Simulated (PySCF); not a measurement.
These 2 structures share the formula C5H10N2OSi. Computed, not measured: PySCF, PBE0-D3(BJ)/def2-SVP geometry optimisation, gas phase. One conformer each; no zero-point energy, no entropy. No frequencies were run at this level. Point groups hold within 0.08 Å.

Question: Order them by energy at this level, lowest first, and give relative energies in kcal/mol.
A. `[CH:1]#[C:2][Si:3]1([O:4][CH3:5])[NH:6][CH2:7][CH2:8][NH:9]1` with C2–Si3–O4–C5 32°, C2–Si3–N6–C7 -131°, Si3–N6–C7–C8 30°, N6–C7–C8–N9 -37°, C7–C8–N9–Si3 29°
B. `[CH3:1][O:2][CH2:3][c:4]1[cH:5][n:6][cH:7][n:8]1[SiH3:9]` with C1–O2–C3–C4 73°, O2–C3–C4–C5 -138°

Answer: A (0.0), B (9.9).

As drawn, the lower has a C≡C bond, an N–H bond and an Si–O bond, which the higher lacks; the higher has an aromatic ring, which the lower lacks.

```tsv
SMILES	E (Eh)	E rel (kcal/mol)	dipole (D)	point group	A, B, C (MHz)
C#C[Si]1(OC)NCCN1	-669.87015	0.0	0.81	C1	2027, 1090, 894.9
COCc1cncn1[SiH3]	-669.85437	9.9	2.79	C1	1896, 1310, 899.2
```

Q: How do the relative energies change in single points at CAM-B3LYP/pcSseg-1 (no added dispersion term) on the same geometries?

A: 
| SMILES | PBE0-D3(BJ)/def2-SVP (kcal/mol) | CAM-B3LYP/pcSseg-1 (kcal/mol) | shift |
| --- | --- | --- | --- |
| C#C[Si]1(OC)NCCN1 | 0.0 | 0.0 | 0.0 |
| COCc1cncn1[SiH3] | 9.9 | 19.6 | +9.7 |

Each column counts from its own lowest isomer. The order is unchanged; the largest shift is 9.7 kcal/mol.

Wall times with 19 atoms in the input: CAM-B3LYP/pcSseg-1 NMR shielding (2 runs), 85 s to 2.1 min each; PBE0-D3(BJ)/def2-SVP geometry optimisation (2 runs), 3.3 to 5.3 min each. They ran on one thread of Arm Neoverse N1 or Intel Xeon at 2.5 GHz. This isn't a like-for-like benchmark. The hosts were shared with other jobs.
